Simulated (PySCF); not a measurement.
Record of a relaxation.

CH5NOSi.
Atom-mapped SMILES: `[CH2:1]=[N:2][SiH2:3][OH:4]` (hydrogens: H5, H6 on C1; H7, H8 on Si3; H9 on O4)

Method: PBE0-D3(BJ)/def2-SVP geometry optimisation, gas phase in PySCF 2.14.0; density fitting, grid level 1; the optimiser is geomeTRIC in internal coordinates, started from a GFN2-xTB structure with every atom displaced at random (about 0.01 Å). The frame can shift and turn from step to step; on so coarse a grid that alone can change the energy by a few meV, and forces under 0.02 eV/Å are noise.

Step 0: E = -12518.9797 eV, largest atomic force 2.435 eV/Å
```
atom  x, y, z in Å  |  force x, y, z in eV/Å
C1      1.764    0.292    0.200   -1.415   0.066  -0.680
N2      0.666    0.030   -0.371    0.630  -0.107   0.263
Si3    -0.926   -0.433    0.161    1.737  -0.393   0.399
O4     -1.926    0.489   -0.662   -2.126   0.979   0.673
H5      2.617    0.544   -0.417    0.828   0.134  -0.261
H6      1.887    0.364    1.278    0.244  -0.100   0.772
H7     -1.284   -0.170    1.549   -0.062  -0.089   0.739
H8     -0.949   -1.835   -0.218   -0.192  -0.850  -0.003
H9     -1.792    0.703   -1.554    0.357   0.360  -1.903
```

Step 1: E = -12519.1889 eV, largest atomic force 0.523 eV/Å
```
atom  x, y, z in Å  |  force x, y, z in eV/Å
C1      1.735    0.501    0.004    0.437   0.012   0.225
N2      0.751    0.060   -0.634   -0.449  -0.072  -0.259
Si3    -0.856   -0.432   -0.155   -0.004   0.121  -0.068
O4     -1.937    0.521   -0.989    0.091  -0.026  -0.079
H5      2.652    0.808   -0.541   -0.007   0.023   0.105
H6      1.799    0.600    1.115   -0.102   0.014  -0.140
H7     -1.166   -0.248    1.298   -0.023   0.076  -0.071
H8     -0.958   -1.882   -0.491    0.006   0.027  -0.065
H9     -1.768    0.707   -1.924    0.052  -0.174   0.351
```

Step 2: E = -12519.1976 eV, largest atomic force 0.532 eV/Å
```
atom  x, y, z in Å  |  force x, y, z in eV/Å
C1      1.738    0.485   -0.017   -0.156   0.088   0.501
N2      0.750    0.059   -0.668    0.191   0.043  -0.351
Si3    -0.846   -0.425   -0.159   -0.011   0.003   0.032
O4     -1.942    0.523   -0.966   -0.030   0.029   0.033
H5      2.687    0.812   -0.487   -0.112  -0.117  -0.220
H6      1.736    0.595    1.091    0.050  -0.021   0.024
H7     -1.137   -0.224    1.292    0.020   0.028   0.002
H8     -0.962   -1.872   -0.503    0.016   0.003  -0.025
H9     -1.772    0.682   -1.900    0.033  -0.056   0.005
```

Step 3: E = -12519.2091 eV, largest atomic force 0.227 eV/Å
```
atom  x, y, z in Å  |  force x, y, z in eV/Å
C1      1.729    0.483    0.002   -0.122   0.050  -0.092
N2      0.750    0.074   -0.679    0.191   0.038  -0.048
Si3    -0.839   -0.416   -0.164   -0.046  -0.094   0.144
O4     -1.945    0.524   -0.959   -0.118   0.074   0.095
H5      2.668    0.788   -0.498    0.040  -0.019   0.040
H6      1.729    0.590    1.108    0.008  -0.043   0.035
H7     -1.122   -0.208    1.286    0.029  -0.013   0.045
H8     -0.950   -1.860   -0.521    0.011  -0.018   0.006
H9     -1.769    0.659   -1.891    0.008   0.024  -0.226
```

Step 4: E = -12519.2128 eV, largest atomic force 0.159 eV/Å
```
atom  x, y, z in Å  |  force x, y, z in eV/Å
C1      1.725    0.490    0.003    0.007  -0.159  -0.001
N2      0.752    0.091   -0.691    0.059   0.087  -0.070
Si3    -0.838   -0.404   -0.167   -0.021  -0.059   0.074
O4     -1.955    0.523   -0.964   -0.041   0.042   0.023
H5      2.676    0.784   -0.480    0.006   0.049   0.019
H6      1.724    0.551    1.113   -0.010   0.049   0.016
H7     -1.102   -0.193    1.288    0.012  -0.002   0.004
H8     -0.938   -1.852   -0.516   -0.004  -0.006   0.006
H9     -1.790    0.644   -1.903   -0.009  -0.002  -0.072
```

Step 5: E = -12519.2156 eV, largest atomic force 0.081 eV/Å
```
atom  x, y, z in Å  |  force x, y, z in eV/Å
C1      1.725    0.477    0.006    0.008  -0.013   0.053
N2      0.758    0.100   -0.708   -0.033   0.031  -0.060
Si3    -0.833   -0.394   -0.172    0.007  -0.026  -0.003
O4     -1.962    0.528   -0.967    0.047   0.003  -0.046
H5      2.681    0.789   -0.456    0.011  -0.008   0.005
H6      1.706    0.526    1.118    0.006   0.016  -0.001
H7     -1.074   -0.177    1.287   -0.006   0.010  -0.025
H8     -0.935   -1.844   -0.512   -0.017   0.007   0.003
H9     -1.815    0.629   -1.914   -0.023  -0.020   0.074
```

Step 6: E = -12519.2168 eV, largest atomic force 0.064 eV/Å
```
atom  x, y, z in Å  |  force x, y, z in eV/Å
C1      1.723    0.472    0.010   -0.010   0.005   0.022
N2      0.764    0.110   -0.723   -0.008  -0.019  -0.004
Si3    -0.826   -0.387   -0.180   -0.003   0.024  -0.019
O4     -1.964    0.532   -0.963    0.051  -0.010  -0.037
H5      2.692    0.774   -0.431   -0.001   0.001  -0.006
H6      1.683    0.521    1.121    0.006  -0.001   0.001
H7     -1.050   -0.165    1.280   -0.005  -0.001  -0.005
H8     -0.934   -1.838   -0.517   -0.002   0.008   0.000
H9     -1.837    0.616   -1.914   -0.028  -0.007   0.048
```

Step 7: E = -12519.2171 eV, largest atomic force 0.037 eV/Å
```
atom  x, y, z in Å  |  force x, y, z in eV/Å
C1      1.724    0.469    0.014   -0.004   0.011  -0.004
N2      0.768    0.111   -0.726    0.001  -0.015   0.016
Si3    -0.823   -0.384   -0.183   -0.013   0.020  -0.014
O4     -1.963    0.535   -0.964    0.037  -0.005  -0.002
H5      2.695    0.771   -0.423    0.000  -0.003  -0.001
H6      1.679    0.516    1.125   -0.001  -0.003   0.000
H7     -1.046   -0.159    1.276   -0.003  -0.002   0.002
H8     -0.936   -1.834   -0.519    0.002   0.000  -0.004
H9     -1.846    0.611   -1.916   -0.019  -0.004   0.006
```

Step 8: E = -12519.2176 eV, largest atomic force 0.039 eV/Å
```
atom  x, y, z in Å  |  force x, y, z in eV/Å
C1      1.725    0.465    0.021    0.007   0.013  -0.021
N2      0.775    0.107   -0.727    0.008  -0.011   0.024
Si3    -0.820   -0.380   -0.189   -0.017   0.008  -0.002
O4     -1.957    0.543   -0.967    0.007   0.011   0.036
H5      2.701    0.763   -0.409   -0.001  -0.003   0.004
H6      1.672    0.515    1.131   -0.007  -0.005   0.000
H7     -1.042   -0.154    1.270   -0.001  -0.002   0.006
H8     -0.941   -1.829   -0.525    0.006  -0.004  -0.008
H9     -1.862    0.606   -1.922   -0.002  -0.007  -0.038
```

Step 9: E = -12519.2179 eV, largest atomic force 0.047 eV/Å
```
atom  x, y, z in Å  |  force x, y, z in eV/Å
C1      1.727    0.461    0.027    0.008   0.008  -0.020
N2      0.781    0.102   -0.726    0.008  -0.004   0.018
Si3    -0.818   -0.377   -0.194   -0.007  -0.009   0.006
O4     -1.950    0.552   -0.971   -0.014   0.026   0.036
H5      2.707    0.753   -0.397   -0.001  -0.003   0.004
H6      1.666    0.516    1.137   -0.006  -0.003   0.000
H7     -1.041   -0.150    1.265   -0.001  -0.001   0.004
H8     -0.946   -1.825   -0.532    0.004  -0.004  -0.007
H9     -1.874    0.602   -1.927    0.008  -0.011  -0.042
```

Step 10: E = -12519.2182 eV, largest atomic force 0.047 eV/Å
```
atom  x, y, z in Å  |  force x, y, z in eV/Å
C1      1.729    0.455    0.036    0.003   0.000  -0.010
N2      0.788    0.094   -0.722    0.004   0.003   0.007
Si3    -0.817   -0.372   -0.199    0.011  -0.022   0.011
O4     -1.940    0.567   -0.976   -0.029   0.034   0.014
H5      2.714    0.739   -0.382    0.001  -0.001   0.003
H6      1.658    0.518    1.145   -0.002   0.000   0.001
H7     -1.043   -0.147    1.260   -0.001  -0.001   0.000
H8     -0.954   -1.818   -0.543    0.001   0.000  -0.003
H9     -1.883    0.597   -1.935    0.012  -0.013  -0.023
```

Step 11: E = -12519.2184 eV, largest atomic force 0.037 eV/Å
```
atom  x, y, z in Å  |  force x, y, z in eV/Å
C1      1.731    0.450    0.043   -0.002  -0.004   0.000
N2      0.793    0.089   -0.719   -0.001   0.004  -0.001
Si3    -0.818   -0.368   -0.203    0.021  -0.021   0.009
O4     -1.932    0.580   -0.981   -0.026   0.026  -0.007
H5      2.720    0.729   -0.370    0.001   0.000   0.001
H6      1.653    0.519    1.151    0.002   0.001   0.001
H7     -1.047   -0.145    1.256   -0.001   0.000  -0.002
H8     -0.962   -1.812   -0.553   -0.003   0.002   0.001
H9     -1.885    0.594   -1.941    0.010  -0.008  -0.002
```

Step 12: E = -12519.2185 eV, largest atomic force under 0.02 eV/Å
```
atom  x, y, z in Å  |  force x, y, z in eV/Å
C1      1.732    0.447    0.047   -0.003  -0.004   0.005
N2      0.795    0.086   -0.716   -0.004   0.002  -0.004
Si3    -0.819   -0.366   -0.204    0.014  -0.009   0.003
O4     -1.928    0.588   -0.985   -0.012   0.008  -0.014
H5      2.722    0.722   -0.363    0.001   0.000   0.000
H6      1.650    0.518    1.155    0.002   0.001   0.001
H7     -1.051   -0.144    1.254   -0.001   0.001  -0.002
H8     -0.968   -1.808   -0.559   -0.003   0.002   0.002
H9     -1.882    0.592   -1.946    0.005  -0.001   0.009
```

**Question.** Summarise the path.

**Answer.** The energy falls by 0.2387 eV from step 0 to step 12; nine tenths of that is first reached at step 2. It falls at every step. The largest force goes from 2.435 to under 0.02 eV/Å. Among the bonds Si3–O4 changes most, from 1.589 to 1.658 Å; the atoms move by 0.170 Å rms after alignment.

**Question.** Follow the three bonds and two angles with the largest change from start to end.

**Answer.** 
```json
{"step": "0", "E above end (eV)": "0.2387", "largest force (eV/Å)": "2.435", "Si3–O4 (Å)": "1.589", "Si3–H8 (Å)": "1.453", "Si3–H7 (Å)": "1.457", "C1–N2–Si3 (°)": "135.3", "Si3–O4–H9 (°)": "122.8"}
{"step": "1", "E above end (eV)": "0.0296", "largest force (eV/Å)": "0.523", "Si3–O4 (Å)": "1.665", "Si3–H8 (Å)": "1.492", "Si3–H7 (Å)": "1.497", "C1–N2–Si3 (°)": "132.9", "Si3–O4–H9 (°)": "118.7"}
{"step": "2", "E above end (eV)": "0.0208", "largest force (eV/Å)": "0.532", "Si3–O4 (Å)": "1.658", "Si3–H8 (Å)": "1.492", "Si3–H7 (Å)": "1.494", "C1–N2–Si3 (°)": "131.5", "Si3–O4–H9 (°)": "116.8"}
{"step": "3", "E above end (eV)": "0.0094", "largest force (eV/Å)": "0.227", "Si3–O4 (Å)": "1.654", "Si3–H8 (Å)": "1.492", "Si3–H7 (Å)": "1.492", "C1–N2–Si3 (°)": "129.8", "Si3–O4–H9 (°)": "115.1"}
{"step": "4", "E above end (eV)": "0.0057", "largest force (eV/Å)": "0.159", "Si3–O4 (Å)": "1.657", "Si3–H8 (Å)": "1.492", "Si3–H7 (Å)": "1.493", "C1–N2–Si3 (°)": "128.9", "Si3–O4–H9 (°)": "115.1"}
{"step": "5", "E above end (eV)": "0.0029", "largest force (eV/Å)": "0.081", "Si3–O4 (Å)": "1.660", "Si3–H8 (Å)": "1.493", "Si3–H7 (Å)": "1.495", "C1–N2–Si3 (°)": "127.5", "Si3–O4–H9 (°)": "115.2"}
{"step": "6", "E above end (eV)": "0.0017", "largest force (eV/Å)": "0.064", "Si3–O4 (Å)": "1.660", "Si3–H8 (Å)": "1.493", "Si3–H7 (Å)": "1.494", "C1–N2–Si3 (°)": "126.2", "Si3–O4–H9 (°)": "115.0"}
{"step": "7", "E above end (eV)": "0.0013", "largest force (eV/Å)": "0.037", "Si3–O4 (Å)": "1.659", "Si3–H8 (Å)": "1.493", "Si3–H7 (Å)": "1.493", "C1–N2–Si3 (°)": "125.9", "Si3–O4–H9 (°)": "115.2"}
{"step": "8", "E above end (eV)": "0.0009", "largest force (eV/Å)": "0.039", "Si3–O4 (Å)": "1.658", "Si3–H8 (Å)": "1.492", "Si3–H7 (Å)": "1.493", "C1–N2–Si3 (°)": "125.6", "Si3–O4–H9 (°)": "115.8"}
{"step": "9", "E above end (eV)": "0.0006", "largest force (eV/Å)": "0.047", "Si3–O4 (Å)": "1.658", "Si3–H8 (Å)": "1.492", "Si3–H7 (Å)": "1.493", "C1–N2–Si3 (°)": "125.5", "Si3–O4–H9 (°)": "116.2"}
{"step": "10", "E above end (eV)": "0.0003", "largest force (eV/Å)": "0.047", "Si3–O4 (Å)": "1.657", "Si3–H8 (Å)": "1.493", "Si3–H7 (Å)": "1.493", "C1–N2–Si3 (°)": "125.5", "Si3–O4–H9 (°)": "116.5"}
{"step": "11", "E above end (eV)": "0.0001", "largest force (eV/Å)": "0.037", "Si3–O4 (Å)": "1.657", "Si3–H8 (Å)": "1.493", "Si3–H7 (Å)": "1.493", "C1–N2–Si3 (°)": "125.5", "Si3–O4–H9 (°)": "116.4"}
{"step": "12", "E above end (eV)": "0.0000", "largest force (eV/Å)": "under 0.02", "Si3–O4 (Å)": "1.658", "Si3–H8 (Å)": "1.493", "Si3–H7 (Å)": "1.493", "C1–N2–Si3 (°)": "125.5", "Si3–O4–H9 (°)": "116.1"}
```

What follows is the cost of the whole optimisation. The run took 30 s of wall time on an Arm Neoverse V1 with one thread, shared host, and the process peaked at 0.35 GiB of memory.
